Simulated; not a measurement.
Species: the osmium ion Os2+. Configuration: [Kr] 4d10 4f14 5s1.75 5p6 5d6 6s0.25 (fractional occupations, a model configuration). Calculated with a radial shooting solver on a logarithmic mesh with Libxc functionals: non-relativistic Kohn-Sham, PW91, spin-polarised, spherical densities, point nucleus; open shells are filled with parallel spins first (spin-orbit coupling, left out, can overturn this in heavy ions); relativity is left out, which matters for an element this heavy.

Radial electron density D(r) = 4 pi r^2 rho(r):

```
   r/bohr * D(r) (the largest magnitude, 135, reaches the edge; | marks zero)
 0.001047 | *
 0.001419 |  *
 0.001939 |    *
 0.002627 |      *
 0.003589 |           *
 0.004865 |                 *
 0.006646 |                         *
 0.009007 |                                 *
   0.0123 |                                      *
  0.01668 |                                       *
  0.02278 |                                    *
  0.03088 |                                     *
  0.04218 |                                             *
  0.05717 |                                                      *
   0.0781 |                                                  *
   0.1058 |                                            *
   0.1446 |                                                 *
    0.196 |                                            *
   0.2677 |                            *
   0.3628 |                               *
   0.4957 |                            *
   0.6718 |             *
   0.9178 |       *
    1.244 |    *
    1.699 |  *
    2.303 |*
    3.146 *
    4.264 *
    5.825 *
```

D(r) has 4 maxima, at r = 0.0148, 0.0614, 0.158, 0.412 bohr, and minima at 0.0261, 0.106, 0.292 bohr, inside which lie 1.95, 11.42, 30.25 electrons.

The calculation behind this needed 0.31 s of wall time on one thread (processor not recorded).
